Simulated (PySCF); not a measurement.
# Correlation energy of Np²⁺ (neptunium, charge +2)

[Rn] 5f4 7p1, one real determinant (an excited configuration). Computed with PySCF 2.14 in cc-pVDZ-X2C (9s8p6d4f1g, 100 functions), with scalar relativity by spin-free X2C-1e. Frozen: [Xe] 4f14 5d10; 13 electrons correlated.

MP2 pair energies summed by pair of shells (mhartree):

| pair | energy | share (%) |
| --- | --- | --- |
| 5f-6p | -106.09 | 35.6 |
| 6p-6p | -101.79 | 34.2 |
| 6s-6p | -26.76 | 9.0 |
| 5f-5f | -23.86 | 8.0 |
| 5f-6s | -15.23 | 5.1 |
| 6p-7p | -13.99 | 4.7 |
| 5f-7p | -5.24 | 1.8 |
| 6s-6s | -4.32 | 1.4 |
| 6s-7p | -0.58 | 0.2 |

Total MP2 correlation energy: -297.86 mhartree.

Same-spin part -108.90 and opposite-spin part -188.96 mhartree; SCS-MP2 scales them by 1/3 and 6/5 to -263.05 mhartree.

The reference is one real determinant that mixes LS terms of this configuration.
